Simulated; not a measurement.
Reactions of Al$_{2}$H$_{8}$OSi$_{2}$, SMILES `[AlH2][SiH2][O][AlH][SiH3]`.

Gas-phase electronic energies from the program, PBE0-D4/def2-TZVP geometries. CCSD(T)/CBS is the MP2 limit (def2-TZVPP, def2-QZVPP) plus CCSD(T) − MP2 in def2-TZVPP, frozen cores. This one scheme is used for every species. Double bonds are as drawn, so ΔE can hold a change between cis and trans. Elements past krypton have def2 core potentials. For Br, In outer-core shells are correlated without core-valence functions, which leaves a few kJ/mol of doubt a bond. Scalar relativity is left out up to krypton. One conformer a species, not always the lowest. Close contacts that the SMILES don't draw, and that count in the energies: H···Al 1.82 Å in `[AlH2][SiH2][O][AlH][SiH3]`; Al···F 2.01 Å in `FC[SiH2][NH][AlH2]`.

```tsv
reaction	CCSD(T)/CBS(def2) (kJ/mol)
`[AlH2][SiH2][O][AlH][SiH3]` + `[OH][In]([F])[F]` → `[F][In]([F])[O][SiH3]` + `[AlH2][O][SiH2][AlH2]`	-37
`[AlH2][SiH2][O][AlH][SiH3]` + HBr → `[SiH3][AlH][Br]` + `O[SiH2][AlH2]`	44
`[AlH2][SiH2][O][AlH][SiH3]` + `[SiH3]S` → `[SiH3][AlH][S][SiH3]` + `O[SiH2][AlH2]`	?
`[AlH2][SiH2][O][AlH][SiH3]` + `C/C=C/N` → `C/C=C\[NH][AlH2]` + `[SiH3][O][AlH][SiH3]`	-66
`[AlH2][SiH2][O][AlH][SiH3]` + `N[SiH2]CF` → `FC[SiH2][NH][AlH2]` + `[SiH3][O][AlH][SiH3]`	-93
`[AlH2][SiH2][O][AlH][SiH3]` + `[AlH2][SiH2]O[SiH3]` → `[AlH2][SiH]([SiH3])O[SiH3]` + `[AlH2][O][SiH2][AlH2]`	?
`[AlH2][SiH2][O][AlH][SiH3]` + `F/C=C\S` → `F/C=C/[S][AlH2]` + `[SiH3][O][AlH][SiH3]`	-65
`[AlH2][SiH2][O][AlH][SiH3]` + H₂O → `[OH][AlH2]` + `[SiH3][O][AlH][SiH3]`	-98
`[AlH2][SiH2][O][AlH][SiH3]` + `[CH2]1[CH2][AlH]1` → `[SiH3][AlH][Al]1[CH2][CH2]1` + `O[SiH2][AlH2]`	?
```

**Question.** Fill in the missing values. (Best estimate.)

**Answer.** The calculation gave: `[AlH2][SiH2][O][AlH][SiH3]` + `[SiH3]S` → `[SiH3][AlH][S][SiH3]` + `O[SiH2][AlH2]`: +83.1 kJ/mol; `[AlH2][SiH2][O][AlH][SiH3]` + `[AlH2][SiH2]O[SiH3]` → `[AlH2][SiH]([SiH3])O[SiH3]` + `[AlH2][O][SiH2][AlH2]`: +56.4 kJ/mol; `[AlH2][SiH2][O][AlH][SiH3]` + `[CH2]1[CH2][AlH]1` → `[SiH3][AlH][Al]1[CH2][CH2]1` + `O[SiH2][AlH2]`: +178.7 kJ/mol.

Largest T1 diagnostic: 0.018, for `[OH][In]([F])[F]`.

Wall-clock times of runs on species here (2 to 14 atoms): PBE0-D4/def2-TZVPP single point (22 runs), 0.2 to 7 s each on 2 to 4 threads; CCSD(T)/def2-QZVPP single point (3 runs), 1.4 to 30 s each on 2 threads; MP2/def2-QZVPP single point (19 runs), 4.8 to 44 s each on 2 to 4 threads; PBE0-D4/def2-TZVP relaxation (22 runs), 0.8 to 71 s each on 2 to 4 threads; CCSD(T)/def2-TZVPP single point (22 runs), 0.3 s to 15 min each on 2 to 4 threads; PBE0-D4/def2-TZVP vibrational analysis (17 runs), 0.8 s to 5 min each on 2 to 4 threads. They ran on various AMD EPYC, Arm Neoverse and Intel Xeon processors (where recorded). Some hosts were shared, and the program was a development build.
